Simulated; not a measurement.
Task: The mean radii <r> (bohr) of the occupied orbitals of an atom or ion are listed with their occupations. Method: scalar-relativistic Kohn-Sham, SCAN, spin-polarised, spherical densities, finite nucleus; meta-GGA in the generalised Kohn-Sham scheme; Fermi nuclear charge, rms radius of each element as measured or else 0.836 A^(1/3) + 0.57 fm; computed with a radial shooting solver on a logarithmic mesh with Libxc functionals.

orbital  occ.      <r>
1s up       1  0.01260
1s down     1  0.01260
2s up       1  0.05282
2s down     1  0.05282
2p up       3  0.04999
2p down     3  0.04999
3s up       1   0.1364
3s down     1   0.1364
3p up       3   0.1419
3p down     3   0.1419
3d up       5   0.1295
3d down     5   0.1295
4s up       1   0.2935
4s down     1   0.2935
4p up       3   0.3181
4p down     3   0.3181
4d up       5   0.3292
4d down     5   0.3291
4f up       7   0.3205
4f down     7   0.3204
5s up       1   0.5970
5s down     1   0.5972
5p up       3   0.6679
5p down     3   0.6676
5d up       5   0.7556
5d down     5   0.7537
6s up       1    1.155
6s down     1    1.152
5f up       2   0.9122
6p up       1    1.296

Name the element and its charge. Open shells, if any, are filled with parallel spins first.

Result: Z = 97, berkelium, charge +14: Bk14+ in [Hg] 5f2 6p1. The 1s radius gives Z: for a bare nucleus <r> = (2 gamma + 1)/(2Z) with gamma = sqrt(1 - (Z/c)^2), 0.01244 bohr for Z = 97, and screening makes it slightly larger (0.01260 here). The occupations add up to 83, and the charge is Z minus that.

Timing: the calculation behind this needed 0.31 s of wall time on one thread (processor not recorded).
